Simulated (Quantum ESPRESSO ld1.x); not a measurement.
Th II, configuration [Rn] 6d1 7s2. All-electron calculation, scalar-relativistic Kohn-Sham, LDA (Slater exchange, Perdew-Zunger correlation), spin-polarised, spherical densities, point nucleus; open shells are filled with parallel spins first. Program: ld1.x of Quantum ESPRESSO 7.5. Some entries of the table are withheld. Estimate them.

| orbital | occ. | eigenvalue (eV) | <r> (bohr) |
|---|---|---|---|
| 1s down | 1 | -109989 | 0.01409 |
| 1s up | 1 | -109989 | 0.01409 |
| 2s up | 1 | -20403.1 | 0.05921 |
| 2s down | 1 | -20403.1 | 0.05921 |
| 2p up | 3 | -17073.7 | 0.05488 |
| 2p down | 3 | -17073.7 | 0.05488 |
| 3s up | 1 | -5119.03 | 0.1528 |
| 3s down | 1 | -5119.02 | 0.1528 |
| 3p up | 3 | -4190.06 | 0.1566 |
| 3p down | 3 | -4190.05 | 0.1566 |
| 3d up | 5 | -3357.84 | 0.1422 |
| 3d down | 5 | -3357.83 | 0.1422 |
| 4s up | 1 | -1291.87 | 0.3318 |
| 4s down | 1 | -1291.86 | 0.3318 |
| 4p up | 3 | -988.239 | 0.3567 |
| 4p down | 3 | -988.224 | 0.3567 |
| 4d up | 5 | -673.996 | 0.3709 |
| 4d down | 5 | -673.979 | 0.3709 |
| 4f up | 7 | -337.308 | 0.3703 |
| 4f down | 7 | -337.290 | 0.3703 |
| 5s up | 1 | -290.935 | 0.6967 |
| 5s down | 1 | -290.890 | 0.6967 |
| 5p up | 3 | -198.113 | 0.7847 |
| 5p down | 3 | -198.069 | 0.7847 |
| 5d up | 5 | -98.5291 | 0.9291 |
| 5d down | 5 | -98.4792 | 0.9289 |
| 6s up | 1 | -53.7104 | (1) |
| 6s down | 1 | -53.5077 | (2) |
| 6p up | 3 | -30.9249 | (3) |
| 6p down | 3 | -30.5978 | (4) |
| 7s up | 1 | -10.4513 | (5) |
| 7s down | 1 | -10.1233 | (6) |
| 6d up | 1 | -9.8803 | 2.840 |
| 6d down | 0 | -9.4609 | 2.861 |

Answer. 
(1) 6s up <r> (bohr): 1.529
(2) 6s down <r> (bohr): 1.526
(3) 6p up <r> (bohr): 1.864
(4) 6p down <r> (bohr): 1.858
(5) 7s up <r> (bohr): 3.676
(6) 7s down <r> (bohr): 3.715

Time and hardware: the calculation behind this took 1.1 s of wall time on one thread (processor not recorded).
